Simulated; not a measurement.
Reactions of C7H10, SMILES `C/C=C1\C=CCC1`.

Program: an electronic-structure code. Geometries: PBE0-D4/def2-TZVP. ΔE: electronic, gas phase. CCSD(T)/CBS is the MP2 limit (def2-TZVPP, def2-QZVPP) plus CCSD(T) − MP2 in def2-TZVPP, frozen cores. This one scheme is used for every species, atoms too. Double bonds are as drawn, so ΔE can hold a change between cis and trans. Functionals use def2-TZVPP. B3LYP here is the variant with VWN-RPA as its local correlation; programs differ in this. Open shells (•) are unrestricted, without spin–orbit coupling. Spin–orbit coupling would lower the free atoms: a little for C. One conformer a species, not always the lowest.

```json
{"reaction": "`C/C=C1\\C=CCC1` → `C1=C[C@H]2CC[C@@H]1C2`", "CCSD(T)/CBS(def2) (kJ/mol)": "?"}
{"reaction": "`C/C=C1\\C=CCC1` → `C=C1C=CCC1` + `[CH2]` (triplet)", "CCSD(T)/CBS(def2) (kJ/mol)": "441"}
{"reaction": "`C/C=C1\\C=CCC1` → `C=CC1(C=C)CC1`", "CCSD(T)/CBS(def2) (kJ/mol)": "?"}
{"reaction": "`C/C=C1\\C=CCC1` → `C=C1CCCC1=C`", "CCSD(T)/CBS(def2) (kJ/mol)": "13"}
{"reaction": "`C/C=C1\\C=CCC1` → 7 C• + 10 H•", "CCSD(T)/CBS(def2) (kJ/mol)": "7399"}
{"reaction": "`C/C=C1\\C=CCC1` → `C=CC(C=C)=CC`", "CCSD(T)/CBS(def2) (kJ/mol)": "79"}
```

Task: Fill in the missing values. (Best estimate.)

Result: The calculation gave: `C/C=C1\C=CCC1` → `C1=C[C@H]2CC[C@@H]1C2`: -8.9 kJ/mol; `C/C=C1\C=CCC1` → `C=CC1(C=C)CC1`: +124.6 kJ/mol.

Largest T1 diagnostic: 0.011, for `[CH2]` (triplet).

Wall times of runs on species here (3 to 17 atoms): PBE0-D4/def2-TZVPP single point (7 runs), 0.5 to 6 s each on 2 to 4 threads, plus one NVIDIA H100 GPU for 5 of the runs; PBE0-D4/def2-TZVP vibrational analysis (2 runs), 1.9 s to 3.2 min each on 2 to 4 threads. They ran on AMD EPYC 7R13 or Intel Xeon Platinum 8488C. The hosts and some GPUs were shared, and the program was a development build.
